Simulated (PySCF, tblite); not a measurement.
One entry of a table of gas-phase calculations, keyed by method. Lists by class give the value and the number of equivalent atoms.

```json
{
 "formula": "C6H3Cl2F",
 "smiles": "C#C/C=C/C(Cl)=C(/F)Cl",
 "inchi": "InChI=1S/C6H3Cl2F/c1-2-3-4-5(7)6(8)9/h1,3-4H/b4-3+,6-5-",
 "charge": 0,
 "multiplicity": 1,
 "geometry_level": "GFN2-xTB",
 "electronic_structure_code": "PySCF",
 "results": {
  "GFN2-xTB geometry": {
   "point_group": "Cs",
   "rotational_constants_GHz": [1.605, 0.682, 0.479]
  },
  "CAM-B3LYP/def2-SVPD ground state and vertical TDDFT (core frozen in the response)": {
   "dipole_D": 1.48,
   "homo_eV": -8.01,
   "lumo_eV": -1.1,
   "S1_eV": 4.68,
   "strongest_line_of_8_singlets_eV": 4.68,
   "T1_tda_eV": 2.53,
   "polarisability_au": 112.7,
   "r2_bohr2_about_centre_of_nuclear_charge": 2065.7,
   "singlets_eV_and_f": [
    [4.68, 0.756],
    [5.07, 0.0],
    [5.44, 0.0],
    [5.81, 0.048],
    [6.2, 0.001],
    [6.36, 0.001],
    [6.72, 0.0],
    [6.86, 0.117]
   ],
   "triplets_tda_eV": [2.53, 4.19, 4.8]
  },
  "PBE0/pcSseg-1 ground state and GIAO shieldings, non-relativistic": {
   "shift_vs_computed_TMS_C_by_class_ppm": [
    [160.5, 1],
    [140.9, 1],
    [123.4, 1],
    [120.6, 1],
    [96.6, 1],
    [86.8, 1]
   ],
   "shift_vs_computed_TMS_H_by_class_ppm": [
    [7.09, 1],
    [6.3, 1],
    [3.21, 1]
   ],
   "shielding_other_nuclei_by_class_ppm": [
    ["F", 235.5, 1],
    ["Cl", 679.8, 1],
    ["Cl", 774.2, 1]
   ]
  },
  "GFN2-xTB harmonic vibrations, gas phase": {
   "strongest_ir_bands_cm-1_km_per_mol_modes": [
    [778.7, 32.2, 1],
    [1046.8, 47.8, 1],
    [1075.5, 37.1, 1],
    [1225.5, 52.6, 1],
    [1605.8, 26.8, 1],
    [1619.4, 78.3, 1]
   ],
   "zpe_kcal_per_mol": 41.1
  }
 }
}
```

S1 lies 2.23 eV below the HOMO–LUMO gap; its leading configuration is HOMO→LUMO, weight 0.96. The 8 singlets span 4.68 to 6.86 eV, and their oscillator strengths add up to 0.92.

For the vibration job (GFN2-xTB), hardware: Arm Neoverse N1, one thread, no GPU, shared host.

Shape of the structure used: `[CH:1]#[C:2]/[CH:3]=[CH:4]/[C:5]([Cl:6])=[C:7](/[F:8])[Cl:9]`: C3–C4–C5–Cl6 0°.

One conformer stands for the species.
